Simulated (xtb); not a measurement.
Someone meant to run GFN2-xTB in xtb 6.7.1 on C2H5Be (SMILES [Be+][CH2]C), charge +1, singlet, geometry from GFN2-xTB (such geometries of metal compounds can be far from the true shape).

Here is a job for xtb.
```
$ xtb mol.xyz --gfn 2 --chrg 1 --uhf 0 --json

# file mol.xyz
7

Be    1.25243836    1.07828560    1.02738118
C     0.44372619   -0.09425701    0.15906099
C    -0.93021458   -0.25516904   -0.52826233
H     0.51535554   -0.96760241    0.85150017
H     1.18714206   -0.32507853   -0.64180680
H    -1.06928763    0.48214219   -1.31003639
H    -1.74137440   -0.16066887    0.18393799
H    -0.98265868   -1.24537850   -0.97791166
```

Output, abridged:

```
   ID    Z sym.   atoms
    1    4 Be     1
    2    6 C      2, 3
    3    1 H      4-7

           -------------------------------------------------
          |                Calculation Setup                |
           -------------------------------------------------

           -------------------------------------------------
          |                 G F N 2 - x T B                 |
           -------------------------------------------------

          ...................................................
          :                      SETUP                      :
          :.................................................:
          :  # basis functions                  16          :
          :  # atomic orbitals                  16          :
          :  # shells                           10          :
          :  # electrons                        13          :
          :  max. iterations                   250          :
          :  Hamiltonian                  GFN2-xTB          :
          :  restarted?                      false          :
          :  GBSA solvation                  false          :
          :  PC potential                    false          :
          :  electronic temp.          300.0000000     K    :
          :  accuracy                    1.0000000          :
          :  -> integral cutoff          0.2500000E+02      :
          :  -> integral neglect         0.1000000E-07      :
          :  -> SCF convergence          0.1000000E-05 Eh   :
          :  -> wf. convergence          0.1000000E-03 e    :
          :  Broyden damping             0.4000000          :
          :  net charge                          1          :
          :  unpaired electrons                  0          :
          ...................................................

 iter      E             dE          RMSdq      gap      omega  full diag
   1     12.5893682  0.125894E+02  0.251E+01    1.22       0.0  T
   2     -3.5483087 -0.161377E+02  0.195E+01   10.37       1.0  T
   3     -4.4749498 -0.926641E+00  0.121E+01   10.72       1.0  T
   4     -4.8920065 -0.417057E+00  0.744E+00   10.32       1.0  T
   5     -6.3801494 -0.148814E+01  0.958E+00    0.86       1.0  T
   6     -5.5556062  0.824543E+00  0.584E+00    4.76       1.0  T
   7     -5.5878662 -0.322600E-01  0.570E+00    4.55       1.0  T
   8     -0.5456842  0.504218E+01  0.146E+01    1.28       1.0  T
   9      0.1403360  0.686020E+00  0.148E+01    1.26       1.0  T
[...]
         :: total energy              -6.373802274049 Eh    ::
[...]

     #   Z          covCN         q      C6AA      α(0)
     1   4 Be       0.843     0.541    60.558    23.323
     2   6 C        3.655    -0.176    24.286     7.075
     3   6 C        2.824    -0.025    28.616     8.765
     4   1 H        0.921     0.188     1.164     1.687
     5   1 H        0.921     0.188     1.164     1.687
     6   1 H        0.925     0.142     1.445     1.880
     7   1 H        0.925     0.142     1.445     1.880

 Mol. C6AA /au·bohr⁶  :        463.133020
 Mol. C8AA /au·bohr⁸  :      13585.537157
 Mol. α(0) /au        :         46.297808

Wiberg/Mayer (AO) data.
largest (>0.10) Wiberg bond orders for each atom

 ---------------------------------------------------------------------------
     #   Z sym  total        # sym  WBO       # sym  WBO       # sym  WBO
 ---------------------------------------------------------------------------
     1   4 Be   1.801 --     2 C    1.101     3 C    0.425     4 H    0.126
                             5 H    0.126
     2   6 C    3.976 --     3 C    1.240     1 Be   1.101     5 H    0.816
                             4 H    0.816
     3   6 C    3.623 --     2 C    1.240     7 H    0.962     6 H    0.962
                             1 Be   0.425
     4   1 H    0.965 --     2 C    0.816     1 Be   0.126
     5   1 H    0.965 --     2 C    0.816     1 Be   0.126
     6   1 H    0.980 --     3 C    0.962
     7   1 H    0.980 --     3 C    0.962
 ---------------------------------------------------------------------------

Topologies differ in total number of bonds
Writing topology from bond orders to xtbtopo.mol

molecular dipole:
                 x           y           z       tot (Debye)
 q only:        1.026       0.775       0.795
   full:        1.727       0.922       1.174       5.803
molecular quadrupole (traceless):
                xx          xy          yy          xz          yz          zz
 q only:        2.717       2.856      -1.797       4.099       2.087      -0.920
  q+dip:        4.463       5.378      -3.098       7.095       3.739      -1.365
   full:        4.476       4.554      -3.071       6.548       3.190      -1.405

           -------------------------------------------------
          | TOTAL ENERGY               -6.373802274049 Eh   |
          | GRADIENT NORM               0.115690103558 Eh/α |
          | HOMO-LUMO GAP               0.645081788028 eV   |
           -------------------------------------------------

normal termination of xtb
```

Problem. Find the mistake and give the fix.

Solution. The first line of the XYZ file counts one atom too few. The run ends without an error, but with the wrong result: -6.37380 Eh against -6.97009 Eh for the correct input (374.2 kcal/mol). Signs: gap 0.65 eV in place of 1.79 eV; gradient norm 0.116 Eh/bohr in place of 0.000 Eh/bohr. Mend: give the true count.
```diff
 # file mol.xyz
-7
+8
```
